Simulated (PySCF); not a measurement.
Excitation energy of Rn by level of theory

Rn [Rn] (1S) → Rn [Xe] 4f14 5d10 6s1 6p6 7p1 (3P), as a difference of total energies. Computed with PySCF 2.14 in aug-cc-pVQZ-DK3, with scalar relativity by spin-free X2C-1e. The calculations carry no spin-orbit coupling.

```tsv
method	excitation energy (eV)
UHF	25.856
PBEsol	23.823
M06	23.639
```

The upper state lies above the first ionisation limit, where it may autoionise and the basis confines it. A Rydberg-like electron needs more diffuse functions than a valence basis has.

The promoted electron is Rydberg-like, and one or two diffuse shells describe it only roughly, which tends to raise the upper state.
